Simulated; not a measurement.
Question: Es LV, 45 electrons, occupied as [Kr] 4d9. All-electron calculation, scalar-relativistic Kohn-Sham, SCAN, spin-unpolarised, spherical densities, finite nucleus; meta-GGA in the generalised Kohn-Sham scheme; Fermi nuclear charge, rms radius 5.85 fm (estimated from 0.836 A^(1/3) + 0.57 fm). Program: a radial shooting solver on a logarithmic mesh with Libxc functionals. Some entries of the table are withheld. Estimate them.

orbital,occ.,eigenvalue (eV),r(max) (bohr),<1/r> (bohr^-1)
1s,2,-141920.7,(1),140.8
2s,2,-29603.47,(2),33.29
2p,6,-24438.54,0.03756,26.57
3s,2,-9684.611,0.1218,12.28
3p,6,(3),0.1262,10.43
3d,10,-7178.751,0.1036,9.564
4s,2,-4315.439,0.2620,(4)
4p,6,-3807.039,(5),5.057
4d,9,-3376.757,0.2759,4.668

Answer: 
(1) 1s r(max) (bohr): 0.007062
(2) 2s r(max) (bohr): 0.04294
(3) 3p eigenvalue (eV): -8259.964
(4) 4s <1/r> (bohr^-1): 5.743
(5) 4p r(max) (bohr): 0.2793

Cost: the run behind this took 0.11 s of wall time on one thread (processor not recorded).
